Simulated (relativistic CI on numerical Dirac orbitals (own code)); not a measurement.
# Calculated levels, Es31+

Computed by Dirac-Coulomb-Breit CI, separate exchange-only KLI orbitals for each configuration, QED by a radiative potential, unscaled Slater integrals (own radial code, finite nucleus).

Configurations in the expansion (outside the closed core [Kr] 4d10 4f14): 5s2 5p6, 5s2 5p5 5d, 5s 5p6 5d, 5s2 5p5 5f, 5s2 5p5 5g, 5s 5p6 5f, 5s2 5p5 6s, 5s 5p6 5g, 5s2 5p5 6p, 5p6 5d2, 5p5 5d3, 5p5 5d2 5f, 5p5 5d2 5g, 5p5 5d2 6s. Double excitations out of closed p, d and f shells are left out; levels of such configurations are missing from the list, as are those of other unlisted configurations, and high levels can miss mixing partners. These lack a partner that the ground configuration has and come out too high: 5s2 5p5 6p.

```tsv
No.	Configuration	Term	J	E (Ry)	%	Next component (%)	Lifetime (s)
1	5s2 5p6	1S	0	0.0000	100		
2	5s2 5p5 5d	3P°	0	8.7194	100		
3	5s2 5p5 5d	3P°	1	8.9856	71	28 3D°	1.60e-10
4	5s2 5p5 5d	3F°	3	9.1215	56	36 1F°	2.22e-02
5	5s2 5p5 5d	3D°	2	9.1918	54	19 3F°	7.45e-03
6	5s2 5p5 5d	3F°	4	10.3214	100		3.87e-05
7	5s2 5p5 5d	1D°	2	10.4590	48	42 3P°	1.89e-05
8	5s2 5p5 5d	3D°	3	10.7394	69	29 1F°	1.88e-05
9	5s2 5p5 5d	1P°	1	11.6996	51	31 3D°	8.64e-13
10	5s2 5p5 5d	3F°	2	17.0660	73	22 1D°	7.15e-08
11	5s2 5p5 5d	1P°	1	18.0761	48	40 3D°	2.93e-13
12	5s2 5p5 5d	3P°	2	18.5136	45	38 3D°	6.99e-08
13	5s2 5p5 5d	3F°	3	18.6291	42	35 1F°	6.83e-08
14	5s2 5p5 5f	3D	1	21.6490	87	13 5s 5p6 5d 3D	2.36e-12
15	5s2 5p5 5f	3D	2	21.9571	68	22 3F	1.69e-12
16	5s2 5p5 5f	3G	4	22.2042	57	38 1G	9.72e-13
17	5s2 5p5 5f	3F	3	22.3177	59	19 3D	1.04e-12
18	5s2 5p5 5f	3G	5	22.4074	100		1.18e-12
19	5s2 5p5 5f	1F	3	22.5013	58	28 3D	1.30e-12
20	5s2 5p5 5f	3F	4	22.7565	69	28 1G	1.14e-12
21	5s2 5p5 5f	1D	2	22.9524	60	33 3F	1.25e-12
22	5s 5p6 5d	3D	1	24.0742	87	13 5s2 5p5 5f 3D	3.46e-13
23	5s 5p6 5d	3D	2	24.1255	62	28 1D	4.45e-13
24	5s2 5p5 6s	3P°	2	24.6047	100		4.73e-09
25	5s2 5p5 6s	1P°	1	24.7241	66	34 3P°	5.31e-13
26	5s 5p6 5d	3D	3	25.2285	95	3 5s2 5p5 5f 3F	4.70e-13
27	5s 5p6 5d	1D	2	25.5938	71	27 3D	4.83e-13
28	5s2 5p5 6p	3P	1	27.5145	49	33 3S	7.28e-13
29	5s2 5p5 6p	3D	2	27.5620	50	34 1D	7.24e-13
30	5s2 5p5 5f	3G	3	30.2517	72	19 1F	9.58e-13
31	5s2 5p5 5f	3F	2	30.6032	43	36 1D	9.31e-13
32	5s2 5p5 5f	3D	3	30.6759	52	30 3F	9.37e-13
33	5s2 5p5 5f	3G	4	30.6781	40	34 1G	1.18e-12
34	5s2 5p5 6p	3D	3	30.9569	100		8.06e-13
35	5s2 5p5 6p	1P	1	30.9589	55	36 3S	8.21e-13
36	5s2 5p5 6p	3P	2	31.1226	67	33 1D	8.01e-13
37	5s2 5p5 6p	1S	0	31.4358	62	38 3P	9.21e-13
38	5s2 5p5 6s	3P°	0	32.7337	100		3.71e-09
39	5s2 5p5 6s	3P°	1	32.7846	66	34 1P°	1.58e-12
40	5s2 5p5 5g	3F°	2	32.9646	97	3 5s 5p6 5f 3F°	1.72e-12
41	5s2 5p5 5g	3F°	3	33.1170	76	13 3G°	1.71e-12
42	5s2 5p5 5g	3H°	6	33.1887	100		1.53e-12
43	5s2 5p5 5g	3H°	5	33.2551	56	40 1H°	1.43e-12
44	5s2 5p5 5g	3F°	4	33.3196	45	33 3G°	1.61e-12
45	5s2 5p5 5g	1G°	4	33.4477	42	29 3G°	1.39e-12
46	5s2 5p5 5g	3G°	5	33.5066	69	26 1H°	1.48e-12
47	5s2 5p5 5g	1F°	3	33.5568	57	43 3G°	1.62e-12
48	5s2 5p5 6p	3D	1	35.6531	73	24 1P	7.30e-13
49	5s2 5p5 6p	3P	0	36.0024	62	38 1S	7.96e-13
50	5s 5p6 5f	3F°	3	37.0881	76	22 1F°	3.39e-13
51	5s 5p6 5f	3F°	2	37.1000	97	3 5s2 5p5 5g 3F°	3.19e-13
52	5s 5p6 5f	3F°	4	37.3048	97	2 5s2 5p5 5g 3G°	3.67e-13
53	5s 5p6 5f	1F°	3	37.5615	78	21 3F°	3.48e-13
54	5s2 5p5 6p	3P	1	39.1291	51	28 3S	7.97e-13
55	5s2 5p5 6p	3D	2	39.1630	50	33 1D	7.96e-13
56	5s2 5p5 5g	3H°	4	41.3589	71	17 1G°	1.42e-12
57	5s2 5p5 5g	3H°	5	41.4464	38	33 1H°	1.52e-12
58	5s2 5p5 5g	3F°	4	41.4559	55	25 3G°	1.22e-12
59	5s2 5p5 5g	3G°	3	41.5645	42	34 1F°	1.24e-12
60	5p6 5d2	3F	2	47.8595	74	22 1D	
61	5s 5p6 5g	3G	3	48.0774	100		4.14e-13
62	5s 5p6 5g	3G	4	48.0828	97	3 1G	4.06e-13
63	5s 5p6 5g	3G	5	48.0959	100		4.03e-13
64	5s 5p6 5g	1G	4	48.1657	90	6 5p6 5d2 1G	4.45e-13
65	5p6 5d2	3P	0	48.3257	71	28 1S	
66	5p6 5d2	3F	3	49.1887	99	1 5p5 5d2 5f 3F	
67	5p6 5d2	3P	2	49.4067	50	30 1D	
68	5p6 5d2	3P	1	49.4752	99	1 5p5 5d2 5f 3P	
69	5p6 5d2	1G	4	49.5557	60	33 3F	
70	5p6 5d2	3F	4	50.7147	66	33 1G
```

Energies count from the lowest computed level; ° marks odd parity; lifetimes are radiative, by E1, M1, E2, M2, E3 decay to levels of this space only; some are left blank where a channel outside the calculation adds to the decay or the decay crosses a small, uncertain gap.

The mean weight of the leading LS term, summed over parents, in these 70 levels is 70 %, and that of the leading jj configuration (from the same eigenvectors) 95 %, so jj coupling describes them better and the LS labels are nominal.

At this charge energies of transitions that change n are usually good to better than 1 %, and those within a shell (Δn = 0) to a few per cent.

LS names give the leading component of a level, which can be under half, so a name can repeat, a term be missing and a line seem to break the LS rules.

Timing: the run behind this needed 1.4 s (wall time) on one thread of Arm Neoverse V2. The host was shared with other jobs, which can slow a run.
